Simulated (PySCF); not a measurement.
# Hs(96+) (hassium, charge +96): Hartree-Fock from Schrödinger to Dirac-Coulomb-Breit

Occupied: 1s1/2, 2s1/2, 2p1/2, 2p3/2, 3s1/2. Hartree-Fock calculated with PySCF 2.14 in an uncontracted even-tempered set (15 s from 21 bohr⁻², ratio 2.7; 14 p from 25 bohr⁻², ratio 2.7), Gaussian nucleus throughout. NR is non-relativistic, sf-X2C the spin-free one-electron X2C Hamiltonian, X2C adds the bare one-electron spin-orbit term, X2C-SNSO screens it by Boettger's factors, DC is four-component Dirac-Coulomb, and the Gaunt and Breit terms are added at first order (total energies over the DC spinors, levels after relaxing the spinors in that mean field). QED terms are absent. Levels marked empty are virtual spinors of this ion; the basis has s and p functions only, so 3d, which can lie below the n = 4 levels, is absent.

| Hamiltonian | E (hartree) |
| --- | --- |
| NR | -23499.5174 |
| sf-X2C | -27943.7880 |
| X2C | -28165.0814 |
| X2C-SNSO | -28155.0080 |
| DC | -28184.9059 |
| DC+Gaunt | -28129.8343 |
| DC+Breit | -28134.2800 |

```csv
level (eV),NR,sf-X2C,X2C,X2C-SNSO,DC,DC+Gaunt,DC+Breit
1s1/2,-151177.4,-185264.7,-185080.9,-185089.3,-185475.9,-184587.1,-184641.0
2s1/2,-35106.4,-45395.4,-45348.1,-45350.2,-45424.8,-45308.8,-45319.5
2p1/2,-34515.5,-37483.7,-44628.3,-44425.1,-44513.9,-44318.6,-44332.9
2p3/2,-34515.5,-37483.7,-35374.9,-35409.8,-35447.5,-35344.2,-35359.6
3s1/2,-14967.2,-18229.4,-18220.6,-18221.0,-18239.3,-18207.6,-18211.6
3p1/2 (empty),-14613.2,-15836.2,-17780.9,-17727.5,-17751.3,-17701.6,-17706.9
3p3/2 (empty),-14613.2,-15836.2,-15236.0,-15246.0,-15254.7,-15227.5,-15233.0
4s1/2 (empty),-8174.6,-9486.0,-9482.7,-9482.9,-9489.6,-9477.9,-9479.7
```

Question: How large are the two-electron picture-change error of X2C and the Breit correction in the total energy?

Answer: X2C-1e lies 19.8245 hartree above Dirac-Coulomb; Gaunt adds 55.0716 and the full Breit term 50.6259 hartree.

| interval (eV) | X2C | X2C-SNSO | DC | DC+Gaunt | DC+Breit |
| --- | --- | --- | --- | --- | --- |
| 2p3/2 − 2p1/2 | 9253 | 9015 | 9066 | 8974 | 8973 |
| 3p3/2 − 3p1/2 | 2545 | 2481 | 2497 | 2474 | 2474 |

Weight of the small component: 1s1/2 0.188, 2s1/2 0.0467, 2p1/2 0.0469, 2p3/2 0.0369, 3s1/2 0.0183, 3p1/2 0.0182, 3p3/2 0.0154, 4s1/2 0.00905.

Koopmans' value for the highest occupied level at DC+Breit: 18211.6 eV, against an ionisation energy of 18200 ± 400 eV (theoretical estimate listed by NIST; NIST Atomic Spectra Database, ionization energies); the former lacks relaxation, correlation, QED and recoil.

The whole ladder took 68 s of wall time on 1 thread of Neoverse-V2 (shared host), launched as `OMP_NUM_THREADS=1 python relrun2.py TASK.json OUT` (a driver that calls PySCF for each Hamiltonian).
